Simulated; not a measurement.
# Worked example: SiH2(CH3)Cl + C2H3Sn → SiH2(CH3) + C2H3ClSn

Gas-phase species: SiH2(CH3)Cl ((chlorosilyl)methane), singlet; C2H3Sn `C#[C][SnH2]`, doublet; SiH2(CH3), doublet; C2H3ClSn `C#[C][SnH2][Cl]`, singlet. A radical takes Cl: the energy is the difference in strength between the Si–Cl bond broken and the Sn–Cl bond made.

Shapes, held fixed at every level: PBE0-D4/def2-TZVP. Programs: an electronic-structure code. Electronic energies: no zero-point or thermal term.

At CCSD(T)/def2-TZVPP; 1 Eh = 2625.50 kJ/mol:

```
    species  energy (Eh)
SiH2(CH3)Cl  -789.878086
     C2H3Sn  -291.410495
  SiH2(CH3)  -330.037057
   C2H3ClSn  -751.220525
```

Work out ΔE of the reaction at this level.


1. Products less reactants: (-330.037057) + (-751.220525) − [(-789.878086) + (-291.410495)] = 0.030999 Eh = +81.4 kJ/mol.

Other levels give +70.9 (HF/def2-SVP) to +92.6 kJ/mol (wB97M-V/def2-TZVPP). No measured value is set beside it here. Spin contamination: C2H3Sn (⟨S²⟩ up to 0.79). Open shells run unrestricted. For atoms past krypton def2 sets carry core potentials with scalar relativity. Outer-core shells of Sn are correlated, in sets that cover them unevenly.

Cost: 27 timed runs behind this (inputs of 6 to 8 atoms) took 1.2 s to 2.2 min of wall time each (median 7 s), on 2 threads (processor not recorded), plus one NVIDIA H100 GPU for one of the runs. Some GPUs were shared, so the times are rough. The program was a development build.
